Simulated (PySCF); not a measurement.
B(F)2(Cl)(NH3) (BClF2H3N), SMILES FB(F)Cl.N (of its parts, which are bonded in the computed structure), neutral, multiplicity 1. Atoms are numbered in the order given.

```xyz
8

B     -0.2275     0.3185     0.0000
F     -0.8000     0.7863    -1.1563
F     -0.8000     0.7863     1.1563
Cl     0.0807    -1.5142     0.0000
N      1.3167     0.9610     0.0000
H      1.8291     0.6383     0.8332
H      1.2904     1.9926     0.0000
H      1.8291     0.6383    -0.8332
```
Charge 0, spin multiplicity 1.

The structure is a stationary point at PBE-D3(BJ)/def2-SVP.

Method: HF/def2-TZVP in PySCF.

Symmetry labels are those of the subgroup Cs that the program uses (full group Cs).

Computed valence orbital energies around the gap with their symmetry:
```tsv
orbital	symmetry	energy (eV)
HOMO−7	A"	-19.09
HOMO−6	A'	-18.34
HOMO−5	A"	-17.07
HOMO−4	A"	-16.53
HOMO−3	A'	-16.07
HOMO−2	A'	-13.52
HOMO−1	A'	-11.94
HOMO	A"	-11.89
LUMO	A'	2.30
LUMO+1	A'	4.12
LUMO+2	A"	4.29
LUMO+3	A'	5.22
```
